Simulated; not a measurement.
`[OH][GaH2]` + `N#C[SiH](F)Cl` → `[OH][GaH][F]` + `N#C[SiH2]Cl`  (redistribution)

Program: an electronic-structure code. Geometries: PBE0-D4/def2-TZVP. ΔE: electronic, gas phase. CCSD(T)/CBS adds triple-zeta CCSD(T) − MP2 to the extrapolated MP2 energy (def2 sets, frozen cores). DFT in def2-TZVPP. HSE06 is defined as in plane-wave codes. For Ga outer-core shells are correlated without core-valence functions, which leaves a few kJ/mol of doubt a bond. Scalar relativity is left out up to krypton. One conformer a species, not always the lowest.

```json
{"level": "B97M-V", "ΔE (eV)": "0.59"}
{"level": "PBE0-D4", "ΔE (eV)": "0.45"}
{"level": "B2PLYP", "ΔE (eV)": "0.45"}
{"level": "HSE06", "ΔE (eV)": "0.44"}
{"level": "LC-ωPBE", "ΔE (eV)": "0.43"}
{"level": "MP2/def2-SVP", "ΔE (eV)": "0.24"}
{"level": "SCS-MP2/def2-QZVPP", "ΔE (eV)": "0.45"}
{"level": "CCSD/CBS(def2)", "ΔE (eV)": "0.49"}
```

What does CCSD(T)/CBS give? (Best estimate.)

The program gave: +0.48 eV. The listed levels differ from it by 0.11, -0.03, -0.03, -0.04, -0.05, -0.24, -0.03, 0.01 eV.

What do rigid-rotor, harmonic-oscillator terms from PBE0-D4/def2-TZVP frequencies (298.15 K, 1 bar) make of the CCSD(T)/CBS value? (Best estimate.)

The program gave: ΔZPE = +0.02 eV, ΔH = +0.50 eV, ΔS = 6 J/(mol·K), ΔG = +0.48 eV.

Largest T1 diagnostic among the species: 0.015.

Leaving LDA and LC-ωPBE aside and taking each functional with its dispersion term where it has one, the values, not all of them listed here, spread over 0.16 eV, from revPBE-D4 to B97M-V. LDA lies +0.09 eV from PBE without D4. From BLYP to BHLYP (50 % exact exchange), in def2-TZVPP and without D4, ΔE moves by +0.05 eV.

CCSD(T)/CBS has its own doubt, a few kJ/mol and more with outer-core shells, so smaller differences from it don't rank the levels.

Wall-clock times of runs on species here (5 to 6 atoms): revPBE-D4/def2-TZVPP single point (4 runs), 1 to 1.7 s each; CCSD(T)/def2-SVP single point (4 runs), 1.5 to 2.8 s each; PBE0-D4/def2-TZVPP single point (4 runs), 2.1 to 2.8 s each; B97M-V/def2-TZVPP single point (4 runs), 4.6 to 5.5 s each; PBE0-D4/def2-TZVP relaxation (4 runs), 13 to 24 s each; PBE0-D4/def2-TZVP vibrational analysis (4 runs), 46 to 75 s each. They ran on 2 threads (processor not recorded). The program was a development build.
